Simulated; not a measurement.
Values are calculated unless marked as measured or tabulated.
Correlation energies from several functionals, in hartree. Species: Cn [Rn] 5f14 6d10 7s2; Po4+ [Hg]; Sr+ [Kr] 5s1; Zn [Ar] 3d10 4s2; Co4+ [Ar] 3d5. Code: a radial shooting solver on a logarithmic mesh with Libxc functionals. Model: non-relativistic Kohn-Sham, LDA (Slater exchange, Perdew-Wang correlation), spin-polarised, spherical densities, point nucleus. Every spin shell is full or empty, so the densities are truly spherical. Functionals are evaluated on that one density, not self-consistently.

| functional | Cn | Po4+ | Sr+ | Zn | Co4+ |
|---|---|---|---|---|---|
| PW92 | -12.205 | -8.5824 | -3.4028 | -2.6528 | -2.0644 |
| Wigner | -6.0873 | -4.3600 | -1.9395 | -1.5848 | -1.1434 |
| PBEsol | -8.2423 | -5.6386 | -2.0850 | -1.6076 | -1.1999 |
| P86 | -8.2934 | -5.6624 | -2.0791 | -1.5946 | -1.1829 |
| PW91 | -7.9240 | -5.4126 | -1.9807 | -1.5207 | -1.1423 |
| OP (B88) | -6.1751 | -4.3596 | -1.7461 | -1.3756 | -1.0375 |
| TPSS | -7.4146 | -5.0394 | -1.8258 | -1.4048 | -1.0468 |
| revTPSS | -7.4666 | -5.0781 | -1.8523 | -1.4290 | -1.0631 |
| SCAN | -7.4783 | -5.0671 | -1.8276 | -1.4257 | -1.0332 |

Time and hardware: 5 timed runs behind this took 0.16 to 0.38 s of wall time each (median 0.2 s), on one thread (processor not recorded).
